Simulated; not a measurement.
Program: an electronic-structure code. Geometries: PBE0-D4/def2-TZVP. ΔE: electronic, gas phase. CCSD(T)/CBS adds triple-zeta CCSD(T) − MP2 to the extrapolated MP2 energy (def2 sets, frozen cores). For Br outer-core shells are correlated without core-valence functions, which leaves a few kJ/mol of doubt a bond. Scalar relativity is left out up to krypton. One conformer a species, not always the lowest.

Reaction (formal exchange of groups at the Al–C bond): `C[CH2][Al]([F])[Br]` + `NC(O)=S` → `[NH2][Al]([F])[Br]` + `CCC(O)=S`

`C[CH2][Al]([F])[Br]`:

Cartesian coordinates in Å:
```
C -0.603 -0.449 1.097
C -0.603 -0.053 -0.378
Al 1.090 0.573 -1.088
F 1.225 1.035 -2.662
Br 2.961 0.714 0.153
H -1.591 -0.790 1.418
H 0.104 -1.257 1.299
H -0.320 0.387 1.740
H -0.922 -0.893 -1.008
H -1.341 0.734 -0.571
```

`NC(O)=S`:

Cartesian coordinates in Å:
```
N -0.554 0.799 -0.378
C 0.160 -0.123 0.271
O 0.434 -1.165 -0.521
S 0.656 -0.026 1.839
H -0.826 1.632 0.109
H -0.818 0.662 -1.338
H 0.948 -1.780 0.019
```

`[NH2][Al]([F])[Br]`:

```xyz
6

N    -0.519   -0.846    0.217
Al    0.331    0.593   -0.289
F     0.271    1.063   -1.861
Br    1.508    1.817    1.166
H    -1.062   -1.432   -0.394
H    -0.529   -1.196    1.160
```

`CCC(O)=S`:

```xyz
11

C    -0.544    0.949    0.621
C     0.305   -0.318    0.540
C     0.154   -1.036   -0.770
O     0.552   -0.342   -1.841
S    -0.448   -2.531   -0.935
H    -1.601    0.712    0.480
H    -0.266    1.694   -0.130
H    -0.426    1.418    1.599
H     0.034   -1.008    1.336
H     1.366   -0.066    0.672
H     0.873    0.528   -1.573
```

```tsv
species	CCSD(T)/CBS(def2) energy (Eh)
`C[CH2][Al]([F])[Br]`	-2994.40172
`NC(O)=S`	-567.51550
`[NH2][Al]([F])[Br]`	-2971.22802
`CCC(O)=S`	-590.70668
```

(1) Work out ΔE.

Largest T1 diagnostic among the species: 0.016.

## Answers

(1) ΔE = (-2971.22802) + (-590.70668) − (-2994.40172) − (-567.51550) = -0.01748 Eh = -11.0 kcal/mol.

In def2-TZVPP, CCSD(T) changes the Hartree–Fock value by −3.1 kcal/mol (the triples alone add −0.3 kcal/mol) and MP2 changes it by −3.3 kcal/mol.

Wall-clock times of runs on species here (6 to 11 atoms): PBE0-D4/def2-TZVPP single point (4 runs), 2.6 to 8.5 s each; PBE0-D4/def2-TZVP relaxation (4 runs), 19 s to 2.6 min each; PBE0-D4/def2-TZVP vibrational analysis (3 runs), 78 s to 2.6 min each; CCSD(T)/def2-TZVPP single point (4 runs), 47 s to 5.4 min each. They ran on 2 to 4 threads of various AMD EPYC and Arm Neoverse processors (where recorded). Some hosts were shared, so the times are rough. The program was a development build.
